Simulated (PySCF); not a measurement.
## Telling isomers of C₄H₁₀OSi₂ apart by NMR

Computed data (PySCF 2.14): GIAO PBE0/pcSseg-1 shieldings, coordinates at the GFN2-xTB level. Isolated molecule, one computed conformer, one averaged value for each set of equivalent atoms, relativity neglected.

Shifts are taken against calculated references (same method and geometry level): TMS for 1H (31.72 ppm) and 13C (186.93 ppm). Where no couplings were computed, multiplicities follow the n + 1 count of equivalent neighbours, and m marks all less simple cases (inequivalent or close neighbours, rings, F or P nearby). Shifts are as computed. Against solution values, carbons near 30 ppm lie about +3 ppm off and those near 130 ppm about +5 ppm. Of 1211 compounds with measured shifts, 218 miss one by over three times the rms of a fit or turn the order of signals round; such compounds aren't used in these exercises. OH and NH positions are gas-phase values without hydrogen bonding to other molecules.

(1) Tabulate the signals of `C#C[Si@@H](C)O[SiH2]C`, `CC#C[SiH2]O[SiH2]C`, `C=C[SiH2]C(=C)O[SiH3]`, `C=C[C@@H]1C[Si@@H](O)[SiH2]1` and their relative energies.

(2) What is the quickest way to tell C#C[Si@@H](C)O[SiH2]C from C=C[C@@H]1C[Si@@H](O)[SiH2]1?

(3) What is the quickest way to tell C=C[SiH2]C(=C)O[SiH3] from C=C[C@@H]1C[Si@@H](O)[SiH2]1?

(4) What is the quickest way to tell CC#C[SiH2]O[SiH2]C from C=C[C@@H]1C[Si@@H](O)[SiH2]1?

Answers

(1) 
```tsv
SMILES	carbon types	δC	δH	E rel. (kcal/mol)
C#C[Si@@H](C)O[SiH2]C	1×C 1×CH 2×CH3	101.1, 92.6, 3.2, 0.3	5.28 (m, 1H), 5.25 (m, 1H), 5.20 (m, 1H), 1.93 (d, 1H), 0.44 (m, 3H), 0.37 (d, 3H)	0.0
CC#C[SiH2]O[SiH2]C	2×C 2×CH3	112.3, 86.7, 6.0, 0.2	5.25 (q, 2H), 5.17 (s, 2H), 2.10 (s, 3H), 0.39 (t, 3H)	3.7
C=C[SiH2]C(=C)O[SiH3]	1×C 1×CH 2×CH2	169.6, 145.4, 139.4, 108.5	6.53 (m, 1H), 6.52 (m, 1H), 6.31 (m, 1H), 5.06 (br s, 1H), 4.97 (s, 3H), 4.84 (br s, 1H), 4.56 (d, 2H)	47.2
C=C[C@@H]1C[Si@@H](O)[SiH2]1	2×CH 2×CH2	153.9, 113.1, 33.0, 28.7	6.10 (m, 1H), 5.82 (m, 1H), 5.02 (m, 1H), 4.98 (m, 1H), 4.89 (m, 1H), 4.42 (m, 1H), 2.53 (m, 1H), 2.10 (m, 1H), 1.68 (m, 1H), 1.15 (br s, 1H)	29.3
```

Energies are electronic energies at PBE0/pcSseg-1 on these geometries, without zero-point or thermal terms, each for the one conformer computed, which needn't be the lowest.

(2) Both give the same number of carbon signals, but DEPT or the intensities differ. The first has an alkyne carbon (C) at 92.6 ppm, the second a terminal =CH2 carbon at 113.1 ppm. Their most deshielded carbons lie at 101.1 and 153.9 ppm. In the proton spectra the most deshielded non-exchanging signals are 5.28 (m, 1H) and 6.10 (m, 1H).

(3) Both give the same number of carbon signals, but DEPT or the intensities differ. The first has an alkene carbon bearing oxygen (C) at 169.6 ppm, the second an sp3 CH2 bonded to Si at 33.0 ppm. Their most deshielded carbons lie at 169.6 and 153.9 ppm. In the proton spectra the most deshielded non-exchanging signals are 6.53 (m, 1H) and 6.10 (m, 1H).

(4) Both give the same number of carbon signals, but DEPT or the intensities differ. The first has an alkyne carbon (C) at 112.3 ppm, the second an alkene CH at 153.9 ppm. In the proton spectra the most deshielded non-exchanging signals are 5.25 (q, 2H) and 6.10 (m, 1H).

Run times: 4 timed runs behind this (PBE0/pcSseg-1 NMR shielding; inputs of 17 atoms) took 34 s to 1.8 min of wall time each, on one thread of various Arm Neoverse and Intel Xeon processors (where recorded). Some hosts were shared with other jobs, which can slow a run.
